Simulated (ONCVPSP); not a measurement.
Building the ONCV potential for Ti (PBE, scalar-relativistic).

Input for ONCVPSP 4.0.1:

```
# ATOM AND REFERENCE CONFIGURATION
# atsym  z   nc   nv     iexc    psfile
  Ti 22.00    3    5        4      upf
#
#   n    l    f
    1    0    2.00
    2    0    2.00
    2    1    6.00
    3    0    2.00
    3    1    6.00
    3    2    2.00
    4    0    1.00
    4    1    1.00
#
# PSEUDOPOTENTIAL AND OPTIMIZATION
# lmax
    2
#
#   l,   rc,      ep,       ncon, nbas, qcut
    0    1.35    0.00    5    8   10.80
    1    1.60    0.00    5    9   10.70
    2    2.50    0.00    4    8    5.90
#
# LOCAL POTENTIAL
# lloc, lpopt,  rc(5),   dvloc0
    4    2    1.00    2.00
#
# VANDERBILT-KLEINMAN-BYLANDER PROJECTORs
# l, nproj, debl
    0    2    3.80
    1    2    2.20
    2    2    2.20
#
# MODEL CORE CHARGE
# icmod, fcfact, rcfact
    2    0.55    0.75
#
# LOG DERIVATIVE ANALYSIS
# epsh1, epsh2, depsh
   -4.00    5.00    0.02
#
# OUTPUT GRID
# rlmax, drl
    6.00    0.01
#
# TEST CONFIGURATIONS
# ncnf
    4
# nvcnf
#   n    l    f
    5
    3    0    2.00
    3    1    6.00
    3    2    2.00
    4    0    2.00
    4    1    0.00
#
    5
    3    0    2.00
    3    1    6.00
    3    2    2.00
    4    0    1.00
    4    1    0.00
#
    5
    3    0    2.00
    3    1    6.00
    3    2    2.00
    4    0    0.00
    4    1    0.00
#
    5
    3    0    2.00
    3    1    6.00
    3    2    1.00
    4    0    0.00
    4    1    0.00
#
```

Command:

```bash
oncvpsp.x < Ti.dat > Ti.out
```

Output (shortened: citation, most of the input echo, consistency checks and plot data are left out):

```
ONCVPSP  (Optimized Norm-Conservinng Vanderbilt PSeudopotential)
scalar-relativistic version 4.0.1

#   n    l    f        energy (Ha)
    1    0    2.00    -1.7897807E+02
    2    0    2.00    -1.9779789E+01
    2    1    6.00    -1.6374060E+01
    3    0    2.00    -2.3509114E+00
    3    1    6.00    -1.4772352E+00
    3    2    2.00    -2.0159744E-01
    4    0    1.00    -1.9197930E-01
    4    1    1.00    -7.6244600E-02

Reference configufation results
  iterations    24
  all-electron total energy (Ha)   -8.53451395D+02

Begin loop to  construct optimized pseudo wave functions
and semi-local pseudopoentials for all angular momenta

Calculating optimized projector #   1

 for l=   0

    Fraction of norm inside rc  0.833279
    Optimizing pswf for qcut=  10.80 a_B^-1,  ecut=  58.28 Ha
    Residual kinetic energy error=  8.79D-07 Ha

    Energy error per electron        Cutoff
         Ha          eV             Ha
         0.01000     0.27211       30.45
         0.00100     0.02721       39.40
         0.00010     0.00272       46.58
         0.00001     0.00027       52.29

Calculating optimized projector #   2

 for l=   0

    Fraction of norm inside rc  0.034796
    Optimizing pswf for qcut=  10.80 a_B^-1,  ecut=  58.28 Ha
    Residual kinetic energy error=  1.24D-07 Ha

    Energy error per electron        Cutoff
         Ha          eV             Ha
         0.01000     0.27211       20.25
         0.00100     0.02721       31.65
         0.00010     0.00272       40.72
         0.00001     0.00027       47.95

Calculating optimized projector #   1

 for l=   1

    Fraction of norm inside rc  0.877671
    Optimizing pswf for qcut=  10.70 a_B^-1,  ecut=  57.26 Ha
    Residual kinetic energy error=  2.66D-08 Ha

    Energy error per electron        Cutoff
         Ha          eV             Ha
         0.01000     0.27211       14.67
         0.00100     0.02721       18.99
         0.00010     0.00272       34.19
         0.00001     0.00027       43.20

Calculating optimized projector #   2

 for l=   1

    Fraction of norm inside rc  0.022055
    Optimizing pswf for qcut=  10.70 a_B^-1,  ecut=  57.26 Ha
    Residual kinetic energy error=  2.70D-09 Ha

    Energy error per electron        Cutoff
         Ha          eV             Ha
         0.01000     0.27211        9.02
         0.00100     0.02721       14.16
         0.00010     0.00272       18.63
         0.00001     0.00027       32.79

   Wellstate for l =  2  n =  6
     eigenvalue =   1.9984
     asymptotic potential =   2.4984
     half-point radius =  5.1001

Calculating optimized projector #   1

 for l=   2

    Fraction of norm inside rc  0.861940
    Optimizing pswf for qcut=   5.90 a_B^-1,  ecut=  17.39 Ha
    Residual kinetic energy error=  1.55D-05 Ha

    Energy error per electron        Cutoff
         Ha          eV             Ha
         0.01000     0.27211       11.82
         0.00100     0.02721       14.08
         0.00010     0.00272       16.13
         0.00001     0.00027       19.80

Calculating optimized projector #   2

 for l=   2

    Fraction of norm inside rc  0.202516
    Optimizing pswf for qcut=   5.90 a_B^-1,  ecut=  17.39 Ha
    Residual kinetic energy error=  6.55D-04 Ha

    Energy error per electron        Cutoff
         Ha          eV             Ha
         0.01000     0.27211       14.14
         0.00100     0.02721       17.04
         0.00010     0.00272       41.72
         0.00001     0.00027       51.75

Construct Vanderbilt / Kleinmman-Bylander projectors

B matrix Hermiticity error, ll=   0
   1   2    1.4763E-04

  Orthonormal projector coefficients  1.8094E+01  6.1056E-01

B matrix Hermiticity error, ll=   1
   1   2    6.0072E-05

  Orthonormal projector coefficients  5.8062E-01 -4.4731E-01

B matrix Hermiticity error, ll=   2
   1   2    7.2389E-05

  Orthonormal projector coefficients -2.1942E+00 -1.2034E+00

Model core correction analysis
  based on d2Exc/dn_idn_j

d2excae - all-electron derivatives

   -4.182911D-02   -3.822583D-02   -2.511874D-02   -2.461399D-03
   -1.148419D-03
   -3.822623D-02   -3.619891D-02   -2.523071D-02   -3.043986D-03
   -1.247347D-03
   -2.511929D-02   -2.523102D-02   -2.358626D-02   -1.025887D-02
   -5.028923D-03
   -2.460763D-03   -3.042963D-03   -1.025645D-02   -3.111405D-02
   -2.439791D-02
   -1.148344D-03   -1.247112D-03   -5.026023D-03   -2.438895D-02
   -2.740264D-02

d2excps - pseudofunction derivatives with no core correction

   -4.460927D-02   -4.073402D-02   -2.207975D-02   -2.754950D-03
   -1.314666D-03
   -4.073455D-02   -3.836050D-02   -2.348512D-02   -3.315330D-03
   -1.404648D-03
   -2.207941D-02   -2.348462D-02   -2.835186D-02   -9.957213D-03
   -4.775270D-03
   -2.754478D-03   -3.314506D-03   -9.954983D-03   -3.080709D-02
   -2.428533D-02
   -1.314627D-03   -1.404451D-03   -4.772445D-03   -2.427633D-02
   -2.735950D-02

rms 2nd derivative error    1.710266E-03

amplitude prefactor, scale prefactor
   14.5942    1.1308

d2excps - pseudofunction derivatives with core correction

   -4.430749D-02   -3.994188D-02   -2.234390D-02   -2.675368D-03
   -1.256860D-03
   -3.994248D-02   -3.690089D-02   -2.366471D-02   -3.199676D-03
   -1.315179D-03
   -2.234363D-02   -2.366424D-02   -2.849653D-02   -9.959482D-03
   -4.777073D-03
   -2.674877D-03   -3.198831D-03   -9.957253D-03   -3.079818D-02
   -2.427889D-02
   -1.256813D-03   -1.314969D-03   -4.774249D-03   -2.426989D-02
   -2.735452D-02

rms 2nd derivative error    1.517322E-03

Pseudoatom total energy  -57.076317

Diagnostic tests using Vanderbilt-Kleinman-Bylander pseudopotentials
  1 or more projectors used as specified by nproj input data

   l    rcore       rmatch      e in        delta e   norm test  slope test

   0   1.3540537   1.3951657  -2.3509114   0.0000174   1.0001200   1.0001390
   0   1.3540537   1.3951657  -0.1919793   0.0000064   1.0001139   1.0000531

   1   1.6009558   1.6495643  -1.4772352  -0.0000000   1.0000953   1.0001056
   1   1.6009558   1.6495643  -0.0762446   0.0000020   1.0000479   1.0000390

   2   2.5074247   2.5835556  -0.2015974  -0.0000006   1.0000364   1.0000394
   2   2.5074247   2.5835556   1.9984026   0.0000042   1.0000533   1.0000533

 Testing for bound ghosts
   n   l    E NL Schr. Eq   E Basis Diag.   E Cutoff

   1   0       -2.350894       -2.350854    143.41
   2   0       -0.191973        0.021701    143.41

   2   1       -1.477235       -1.477207    154.52
   3   1       -0.076243        0.104997    154.52

   3   2       -0.201598       -0.201328     54.87

 Testing for highly-localized positive-energy ghosts
       l    <radius>/rc     E Basis Diag.   E Cutoff

Test configuration 0

   n   l     f        eae           eps        diff
   1   0  2.0000 -178.97807165
   2   0  2.0000  -19.77978906
   2   1  6.0000  -16.37406043
   3   0  2.0000   -2.35091144   -2.35089400    1.74D-05
   3   1  6.0000   -1.47723523   -1.47723527   -3.61D-08
   3   2  2.0000   -0.20159744   -0.20159799   -5.55D-07
   4   0  1.0000   -0.19197930   -0.19197286    6.44D-06
   4   1  1.0000   -0.07624460   -0.07624261    1.99D-06

    Total energies and differences
      AE_ref= -8.53451395D+02  AE_tst= -8.53451395D+02  dif=  0.00D+00
      PS_ref= -5.70763174D+01  PS_tst= -5.70763174D+01  dif= -3.55D-14
      PSP excitation error=  3.55D-14

Test configuration 1

   n   l     f        eae           eps        diff
   1   0  2.0000 -178.92814636
   2   0  2.0000  -19.73206107
   2   1  6.0000  -16.32622220
   3   0  2.0000   -2.30174004   -2.30103172    7.08D-04
   3   1  6.0000   -1.42810959   -1.42752226    5.87D-04
   3   2  2.0000   -0.15651097   -0.15585312    6.58D-04
   4   0  2.0000   -0.16415853   -0.16418038   -2.19D-05

    Total energies and differences
      AE_ref= -8.53451395D+02  AE_tst= -8.53564434D+02  dif= -1.13D-01
      PS_ref= -5.70763174D+01  PS_tst= -5.71893505D+01  dif= -1.13D-01
      PSP excitation error= -6.20D-06

Test configuration 2

   n   l     f        eae           eps        diff
   1   0  2.0000 -179.19977875
   2   0  2.0000  -19.99822907
   2   1  6.0000  -16.59286259
   3   0  2.0000   -2.56945398   -2.57048558   -1.03D-03
   3   1  6.0000   -1.69605428   -1.69697546   -9.21D-04
   3   2  2.0000   -0.41776036   -0.41846182   -7.01D-04
   4   0  1.0000   -0.38038938   -0.38038453    4.85D-06

    Total energies and differences
      AE_ref= -8.53451395D+02  AE_tst= -8.53294436D+02  dif=  1.57D-01
      PS_ref= -5.70763174D+01  PS_tst= -5.69193523D+01  dif=  1.57D-01
      PSP excitation error= -6.13D-06

Test configuration 3

   n   l     f        eae           eps        diff
   1   0  2.0000 -179.52514372
   2   0  2.0000  -20.31618171
   2   1  6.0000  -16.91144416
   3   0  2.0000   -2.88664728   -2.89062421   -3.98D-03
   3   1  6.0000   -2.01257144   -2.01618448   -3.61D-03
   3   2  2.0000   -0.72322626   -0.72588095   -2.65D-03

    Total energies and differences
      AE_ref= -8.53451395D+02  AE_tst= -8.52795674D+02  dif=  6.56D-01
      PS_ref= -5.70763174D+01  PS_tst= -5.64203028D+01  dif=  6.56D-01
      PSP excitation error= -2.94D-04

Test configuration 4

psatom: WARNING lschvkbb convergence error n,l,iter=   3   1   4
ea(ii),et,emin,emax -8.250901E-02 -9.075991E-02 -9.075991E-02 -9.075991E-02
run_config: WARNING for fully non-local PS atom, stg. 1
 WARNING no output for configuration 5
```

The run took about 3.8 s on one core of a shared server CPU.
